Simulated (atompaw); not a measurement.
**Which change was made? (U, PAW (atompaw))**

```
Element                 : U
Generator               : atompaw 4.2.0.5
Type                    : PAW
Functional              : PBE
Relativity              : scalar-relativistic
Frozen core             : [Xe] 4f14 5d10
Valence charge          : 14
Reference configuration : 5f3 6s2 6p6 6d1 7s2 7p0
Partial waves           : 6s (bound); 7s (bound); 6p (bound); 7p (bound, empty); 6d (bound); 6d channel at 0.95 Ry; 5f (bound); 5f channel at 3.25 Ry
Local potential         : vpsmatchnc scheme with l = 4 at 1 Ry, radius 2.50 bohr
Core correction         : smooth core density matched at 1.35 bohr
Augmentation charge     : sinc compensation charge, radius 2.20 bohr; PAW radius 2.60 bohr; waves and projectors: bloechl
```

Cutoffs, loose and tight: the cutoffs (Ry, on a coarse ladder) from which the occupation-weighted sum of valence levels, in a spherical-Bessel basis at the reference potential, stays within 10 and 1 mRy of its value at 400 Ry. They see the waves, projectors and local potential, not the compensation charge or the core.

The base gives: outcome: generated, no UPF (negative core plus compensation charge); cutoff, loose: 70 Ry; cutoff, tight: 80 Ry; bound ghosts: s.

Task: After one change the result is: outcome: generated; cutoff, loose: 70 Ry; cutoff, tight: 80 Ry; bound ghosts: s. Which change was it?
A. local potential troulliermartins scheme with l = 4 at 1 Ry, radius 2.50 bohr
B. local potential vpsmatchnc scheme with l = 4 at 1 Ry, radius 1.28 bohr
C. augmentation sinc compensation charge, radius 1.48 bohr; PAW radius 2.60 bohr; waves and projectors: bloechl

Result: C. The others give: local potential vpsmatchnc scheme with l = 4 at 1 Ry, radius 1.28 bohr → outcome: failed: atompaw: terminating projector 1000 | local potential troulliermartins scheme with l = 4 at 1 Ry, radius 2.50 bohr → outcome: generated; cutoff, loose: 40 Ry; cutoff, tight: 45 Ry; bound ghosts: none.

Run times: 4 timed runs behind this (1 unconverged or failed) lasted 10 to 11 s of wall time each, on one thread (processor not recorded).
